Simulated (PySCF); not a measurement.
Al(H)3(NH3) (AlH₆N), SMILES N.[AlH3] (of its parts, which are bonded in the computed structure), neutral, multiplicity 1. Atoms are numbered in the order given.

```xyz
8

Al     0.0000     0.0000     0.8048
H      1.3703     0.7912     1.0625
H     -1.3703     0.7912     1.0625
H      0.0000    -1.5823     1.0625
N      0.0000     0.0000    -1.2559
H     -0.8205    -0.4737    -1.6197
H      0.8205    -0.4737    -1.6197
H      0.0000     0.9474    -1.6197
```
Charge 0, spin multiplicity 1.

Geometry: PBE0-D3(BJ)/def2-TZVP.

These are B3LYP/pcSseg-2 run with PySCF values and carry that method's errors.

GIAO shieldings, no solvent; atoms alike by connectivity are averaged. δ = σ(ref) − σ: ¹H against TMS (σ = 31.68 ppm); ¹⁵N against NH3 (σ = 260.3 ppm), references at their B3LYP-D3(BJ)/def2-TZVP geometries, non-relativistic.

Problem. Estimate the chemical shifts. (Estimate from the structure and the level; the computed values follow.)

Solution. 
```tsv
nucleus	atoms	count	δ (ppm)
¹H	H2, H3, H4	3	4.22
¹H	H6, H7, H8	3	1.98
¹⁵N	N5	1	27.3
```
